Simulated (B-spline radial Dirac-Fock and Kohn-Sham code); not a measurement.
# Pa⁷⁺: non-radiative channels of the 2s vacancy

System: the Pa⁷⁺ ion in the configuration 1s2 2s2 2p6 3s2 3p6 3d10 4s2 4p6 4d10 4f14 5s2 5p6 5d10 6s2 6p4.

Level of theory: independent-particle radiative and Coulomb Auger rates from relativistic LDA hole-state orbitals, with Dirac-Fock energies; a B-spline atomic structure program. Kinetic energies are configuration averages from the vacuum level; the two-hole energies are estimated from single-hole states.

```
transition  kinetic energy (eV)  width (meV)  share (%)
   L1-L2N7                297.5          271        2.0
   L1-L3M4                532.1         3440       25.8
   L1-L3M5                710.2         4240       31.8
   L1-L3N1               2833.4          253        1.9
   L1-L3N4               3476.8          508        3.8
   L1-L3N5               3519.7          603        4.5
   L1-L3N6               3868.8          352        2.6
   L1-L3N7               3879.6          425        3.2
   L1-M1M3              11382.0          241        1.8
   L1-M4M5              13855.0          296        2.2
```

Coster-Kronig rates are the weakest part of this model and often come out 1.5 to 2.5 times too large. The listed channels hold 80 % of the non-radiative rate. Summed by principal shells, of 13.3 eV in all: LLM 57.5 %, LLN 21.3 %, LMM 10.5 %, LMN 4.5 %, LLO 4.1 %, LMO 0.9 %.

Values without a named source are computed, but for edge energies of neutral atoms, which are taken from tables.
